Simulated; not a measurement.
Results of a calculation; reference values are marked as such.
All-electron atom: the neptunium ion Np54+ in [Kr] 4d3. Level of theory: scalar-relativistic Kohn-Sham, LDA (Slater exchange, VWN5 correlation), spin-polarised, spherical densities, finite nucleus; open shells are filled with parallel spins first (spin-orbit coupling, left out, can overturn this in heavy ions); Fermi nuclear charge, rms radius 5.7436 fm (a radial shooting solver on a logarithmic mesh with Libxc functionals).

Unscreened Slater integrals over Kohn-Sham orbitals (cm^-1). They are taken over the spin-up orbitals. Empty in this configuration: 5s.

F0(4d,4d): 653500
F2(4d,4d): 331650
F4(4d,4d): 226330
F0(4d,4p): 649420
F2(4d,4p): 330700
G1(4d,4p): 408780
G3(4d,4p): 262830
F0(4d,4s): 664710
G2(4d,4s): 330050
F0(4d,3d): 833960
F2(4d,3d): 253880
F4(4d,3d): 129020
G0(4d,3d): 79803
G2(4d,3d): 103460
G4(4d,3d): 82070
F0(4d,5s): 468730
G2(4d,5s): 54823
F0(4p,4p): 647570
F2(4p,4p): 335330
F0(4p,4s): 662180
G1(4p,4s): 442440
F0(4p,3d): 819130
F2(4p,3d): 239650
G1(4p,3d): 77243
G3(4p,3d): 78673
F0(4p,5s): 467780
G1(4p,5s): 49724
F0(4s,4s): 678630
F0(4s,3d): 847180
G2(4s,3d): 83564
F0(4s,5s): 472840
G0(4s,5s): 36736
F0(3d,3d): 1483100
F2(3d,3d): 760220
F4(3d,3d): 490210
F0(3d,5s): 536140
G2(3d,5s): 28518
F0(5s,5s): 397320

Derived for the open shells (J is the average intra-shell exchange parameter used in DFT+U). 4d: Racah B = F2/49 - 5 F4/441 = 4202 cm^-1, C = 35 F4/441 = 17960 cm^-1, C/B = 4.27, F4/F2 = 0.682, J = (F2 + F4)/14 = 39860 cm^-1.

Timing: the calculation behind this took 0.21 s on one thread (processor not recorded).
